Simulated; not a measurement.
C6H4, SMILES `[c]1c[c]ccc1` (charge 0, multiplicity 3).

Z-matrix (Å, degrees):
```
C
H 1 1.0838
C 1 1.3995 2 119.28
C 3 1.3734 1 116.79 2 -180.00
C 4 1.3770 3 125.02 1 0.00
C 5 1.3770 4 114.94 3 0.00
C 6 1.3734 5 125.02 4 0.00
H 3 1.0818 4 122.51 5 -180.00
H 7 1.0818 6 122.51 5 180.00
H 5 1.0843 4 122.53 3 -180.00
```
Charge 0, spin multiplicity 3.

Task: Give the CASSCF energy and the corrected energy for frozen-core SC-NEVPT2@CASSCF(2e,2o)/cc-pVTZ // B3LYP-D3(BJ)/def2-TZVP.

Result: 
* **CASSCF energy**: -229.4680 Ha
* **corrected energy**: -230.3449 Ha
